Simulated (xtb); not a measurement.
xtb input (GFN2-xTB):

```bash
xtb mol.xyz --gfn 2 --ohess tight --chrg 0 --uhf 1
```
mol.xyz:
```
9

C     -1.10166790     0.08163849     0.04565566
C      0.00928096    -0.91908760     0.04029597
C      1.30975383    -0.60312859     0.01471967
C      1.90024890     0.72215683    -0.07816233
N      2.30331593     1.79763258    -0.14214259
H     -0.77481039     1.12366159    -0.01855787
H     -1.74297744    -0.13545537    -0.86343796
H     -1.73424585    -0.05660064     0.91670120
H     -0.27267489    -1.95536175     0.10743713
```

Output:

```
           -------------------------------------------------
          |                Calculation Setup                |
           -------------------------------------------------

           -------------------------------------------------
          |                 G F N 2 - x T B                 |
           -------------------------------------------------

        Reference                      10.1021/acs.jctc.8b01176
      * Hamiltonian:
        H0-scaling (s, p, d)           1.850000    2.230000    2.230000
        zeta-weighting                 0.500000
      * Dispersion:
        s8                             2.700000
        a1                             0.520000
        a2                             5.000000
        s9                             5.000000
      * Repulsion:
        kExp                           1.500000    1.000000
        rExp                           1.000000
      * Coulomb:
        alpha                          2.000000
        third order                    shell-resolved
        anisotropic                    true
        a3                             3.000000
        a5                             4.000000
        cn-shift                       1.200000
        cn-exp                         4.000000
        max-rad                        5.000000

          ...................................................
          :                      SETUP                      :
          :.................................................:
          :  # basis functions                  24          :
          :  # atomic orbitals                  24          :
          :  # shells                           14          :
          :  # electrons                        25          :
          :  max. iterations                   250          :
          :  Hamiltonian                  GFN2-xTB          :
          :  restarted?                      false          :
          :  GBSA solvation                  false          :
          :  PC potential                    false          :
          :  electronic temp.          300.0000000     K    :
          :  accuracy                    1.0000000          :
          :  -> integral cutoff          0.2500000E+02      :
          :  -> integral neglect         0.1000000E-07      :
          :  -> SCF convergence          0.1000000E-05 Eh   :
          :  -> wf. convergence          0.1000000E-03 e    :
          :  Broyden damping             0.4000000          :
          :  net charge                          0          :
          :  unpaired electrons                  1          :
          ...................................................

 iter      E             dE          RMSdq      gap      omega  full diag
   1    -13.5638528 -0.135639E+02  0.661E+00    2.90       0.0  T
   2    -13.5593158  0.453699E-02  0.453E+00    2.45       1.0  T
   3    -13.5478187  0.114971E-01  0.317E+00    2.96       1.0  T
   4    -13.6050717 -0.572531E-01  0.572E-01    2.50       1.0  T
   5    -13.6072377 -0.216598E-02  0.314E-01    2.65       1.0  T
   6    -13.6076512 -0.413498E-03  0.866E-02    2.62       1.0  T
[...]
     2   6 C        3   6 C                                       1.2960476
     3   6 C        4   6 C                                       1.3188664 (max)
     4   6 C        5   7 N                                       1.1693612
     1   6 C        6   1 H                                       1.0864676 (min)
Molecule has the following symmetry elements: (sigma)
It seems to be the Cs point group
     1   6 C        7   1 H                                       1.0895052
     1   6 C        8   1 H                                       1.0893407
     2   6 C        9   1 H                                       1.0881812

 * 3 distinct bonds (by element types)

   Z      Z             #   av. dist./Å        max./Å        min./Å
   1 H    6 C           4     1.0883737     1.0895052     1.0864676
   6 C    6 C           2     1.3074570     1.3188664     1.2960476
   6 C    7 N           1     1.1693612     1.1693612     1.1693612

           -------------------------------------------------
          |               Frequency Printout                |
           -------------------------------------------------
 projected vibrational frequencies (cm⁻¹)
eigval :       -0.00    -0.00    -0.00    -0.00    -0.00     0.00
eigval :       65.91   128.10   204.49   359.12   429.47   505.59
eigval :      701.17   821.57  1005.14  1023.76  1101.29  1250.65
eigval :     1378.28  1461.83  1465.55  1870.06  2156.65  2949.06
eigval :     3005.55  3017.01  3056.56
 reduced masses (amu)
   1:  8.15   2: 10.76   3: 10.99   4: 12.59   5: 12.03   6: 11.12   7: 11.00   8:  3.06
   9: 10.09  10: 11.91  11: 10.59  12: 12.16  13:  3.14  14: 10.06  15:  4.38  16:  3.98
  17:  9.41  18:  5.04  19:  2.90  20:  1.59  21:  1.67  22: 12.06  23: 12.63  24:  1.77
  25:  1.94  26:  1.45  27:  1.77
 IR intensities (km·mol⁻¹)
   1:  2.71   2:  1.08   3:  0.31   4:  3.50   5:  2.05   6:  2.03   7:  1.03   8:  0.04
   9:  3.78  10: 12.97  11:  3.47  12:  6.07  13: 16.48  14:  7.20  15:  3.61  16:  9.17
  17: 12.09  18:  6.63  19:  2.75  20:  7.05  21: 10.19  22:  4.04  23: 84.92  24:  8.82
  25: 14.61  26: 14.60  27: 15.86
 Raman intensities (Ä⁴*amu⁻¹)
   1:  0.00   2:  0.00   3:  0.00   4:  0.00   5:  0.00   6:  0.00   7:  0.00   8:  0.00
   9:  0.00  10:  0.00  11:  0.00  12:  0.00  13:  0.00  14:  0.00  15:  0.00  16:  0.00
  17:  0.00  18:  0.00  19:  0.00  20:  0.00  21:  0.00  22:  0.00  23:  0.00  24:  0.00
  25:  0.00  26:  0.00  27:  0.00
 output can be read by thermo (or use thermo option).
 writing <g98.out> molden fake output.
 recommended (thermochemical) frequency scaling factor: 1.0
           -------------------------------------------------
          |             Thermodynamic Functions             |
           -------------------------------------------------

cs  symmetry found (for desy threshold:  0.10E+00) used in thermo

          ...................................................
          :                      SETUP                      :
          :.................................................:
          :  # frequencies                          21      :
          :  # imaginary freq.                       0      :
          :  linear?                             false      :
          :  only rotor calc.                    false      :
          :  symmetry                               cs      :
          :  rotational number                       1      :
          :  scaling factor                  1.0000000      :
          :  rotor cutoff                   50.0000000 cm⁻¹ :
          :  imag. cutoff                  -20.0000000 cm⁻¹ :
          :.................................................:

    mode    ω/cm⁻¹     T·S(HO)/kcal·mol⁻¹    T·S(FR)/kcal·mol⁻¹   T·S(vib)
   ------------------------------------------------------------------------
       1     65.91    -1.27368 ( 75.12%)    -0.97421 ( 24.88%)    -1.19917
       2    128.10    -0.88682 ( 97.73%)    -0.77759 (  2.27%)    -0.88434
       3    204.49    -0.62382 ( 99.64%)    -0.63913 (  0.36%)    -0.62387
   ------------------------------------------------------------------------

   temp. (K)  partition function   enthalpy   heat capacity  entropy
                                   cal/mol     cal/K/mol   cal/K/mol   J/K/mol
 298.15  VIB   20.9                 2011.049     12.592     12.530
         ROT  0.658E+05              888.752      2.981     25.029
         INT  0.138E+07             2899.801     15.573     37.558
Note: The following floating-point exceptions are signalling: IEEE_DENORMAL
normal termination of xtb
         TR   0.520E+27             1481.254      4.968     38.466
         TOT                        4381.0551    20.5413    76.0241   318.0847

       T/K    H(0)-H(T)+PV         H(T)/Eh          T*S/Eh         G(T)/Eh
   ------------------------------------------------------------------------
    298.15    0.698166E-02    0.706720E-01    0.361215E-01    0.345505E-01
   ------------------------------------------------------------------------

         :::::::::::::::::::::::::::::::::::::::::::::::::::::
         ::                  THERMODYNAMIC                  ::
         :::::::::::::::::::::::::::::::::::::::::::::::::::::
         :: total free energy         -13.343452316983 Eh   ::
         ::.................................................::
         :: total energy              -13.378002777267 Eh   ::
         :: zero point energy           0.063690297437 Eh   ::
         :: G(RRHO) w/o ZPVE           -0.029139837153 Eh   ::
         :: G(RRHO) contrib.            0.034550460284 Eh   ::
         :::::::::::::::::::::::::::::::::::::::::::::::::::::

optimized geometry written to: xtbopt.xyz

           -------------------------------------------------
          | TOTAL ENERGY              -13.378002777267 Eh   |
          | TOTAL ENTHALPY            -13.307330824081 Eh   |
          | TOTAL FREE ENERGY         -13.343452316983 Eh   |
          | GRADIENT NORM               0.000403713977 Eh/α |
          | HOMO-LUMO GAP               2.056013234041 eV   |
           -------------------------------------------------

------------------------------------------------------------------------
------------------------------------------------------------------------
 total:
 SCF:
 ANC optimizer:
 analytical hessian:
```
